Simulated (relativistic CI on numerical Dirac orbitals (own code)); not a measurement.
Crystal-field levels of Db3+, 6d2

Calculated by Dirac-Coulomb-Breit CI, KLI orbitals optimised for each configuration, model QED, valence Slater integrals scaled by 0.75, one configuration in a parametric crystal field (own radial code).

Field parameters in Wybourne normalisation: Oh B⁴₀ = 21Dq, B⁴₄ = √(5/14) B⁴₀. The field is a parameter set, without covalency.

S and J are read from ⟨S²⟩ = S(S + 1) and ⟨J²⟩ = J(J + 1) of each level; they are not fictitious spins.

Oh, 10Dq = 7850 cm⁻¹, the lowest 10 levels:

```tsv
E (cm⁻¹)	Degeneracy	Irrep	S	J
0.0	2	E	0.94	2.15
808	3	T2	0.91	2.25
7483	3	T1	0.99	3.14
8976	1	A1	0.90	2.87
10027	3	T2	0.83	3.11
12021	1	A2	1.00	3.00
13224	2	E	0.41	2.78
15143	3	T1	0.93	3.56
15429	3	T2	0.65	2.55
15991	2	E	0.93	3.67
```

Oh, 10Dq = 14100 cm⁻¹, the lowest 10 levels:

| E (cm⁻¹) | Degeneracy | Irrep | S | J |
| --- | --- | --- | --- | --- |
| 0.0 | 2 | E | 0.94 | 2.30 |
| 682 | 3 | T2 | 0.92 | 2.42 |
| 6810 | 3 | T1 | 0.99 | 3.20 |
| 7785 | 1 | A1 | 0.91 | 3.13 |
| 11147 | 3 | T2 | 0.49 | 3.18 |
| 12607 | 2 | E | 0.28 | 2.95 |
| 16837 | 1 | A2 | 1.00 | 3.00 |
| 18670 | 3 | T2 | 0.86 | 2.76 |
| 19431 | 3 | T1 | 0.96 | 3.41 |
| 19741 | 1 | A1 | 0.81 | 2.70 |

Oh, 10Dq = 20400 cm⁻¹, the lowest 16 levels:

```tsv
E (cm⁻¹)	Degeneracy	Irrep	S	J
0.0	2	E	0.94	2.41
529	3	T2	0.93	2.51
6300	3	T1	1.00	3.22
7052	1	A1	0.91	3.23
11317	3	T2	0.30	3.21
12133	2	E	0.23	3.04
21508	1	A1	0.48	3.01
22291	1	A2	1.00	3.00
23549	3	T2	0.94	2.85
24670	3	T1	0.96	3.34
25134	2	E	0.97	3.45
28962	1	A1	0.81	2.12
29139	3	T1	0.94	2.09
29456	3	T2	0.60	2.93
33154	2	E	0.96	2.70
35261	3	T2	0.68	2.52
```

Oh, 10Dq = 26650 cm⁻¹, the lowest 10 levels:

```csv
E (cm⁻¹),Degeneracy,Irrep,S,J
0.0,2,E,0.94,2.49
418,3,T2,0.94,2.56
5953,3,T1,1.00,3.24
6585,1,A1,0.92,3.28
11255,3,T2,0.23,3.23
11804,2,E,0.20,3.09
21957,1,A1,0.32,2.99
28009,1,A2,1.00,3.00
29035,3,T2,0.97,2.90
30278,3,T1,0.97,3.31
```

Oh, 10Dq = 32900 cm⁻¹, the lowest 16 levels:

```
E (cm⁻¹)  Degeneracy  Irrep     S     J
     0.0           2      E  0.94  2.54
     341           3     T2  0.94  2.60
    5708           3     T1  1.00  3.24
    6266           1     A1  0.92  3.31
   11160           3     T2  0.19  3.23
   11570           2      E  0.18  3.13
   22084           1     A1  0.26  2.93
   33896           1     A2  1.00  3.00
   34804           3     T2  0.98  2.93
   36098           3     T1  0.97  3.30
   36329           2      E  0.99  3.31
   39986           1     A1  0.95  1.76
   40718           3     T1  0.94  2.16
   41032           3     T2  0.64  2.78
   44406           2      E  0.98  2.66
   46630           3     T2  0.62  2.60
```

The free-ion ground term has S = 1. Every field shown keeps that spin.

Levels of this model without a field, named by their leading LS term (the scale mimics covalency, so terms lie below those of the real free ion): 3F_2 0, 3F_3 7703, 3P_0 10374, 3F_4 13094, 3P_2 13577, 3P_1 15149, 1G_4 21693, 3P_2 23640 cm⁻¹.
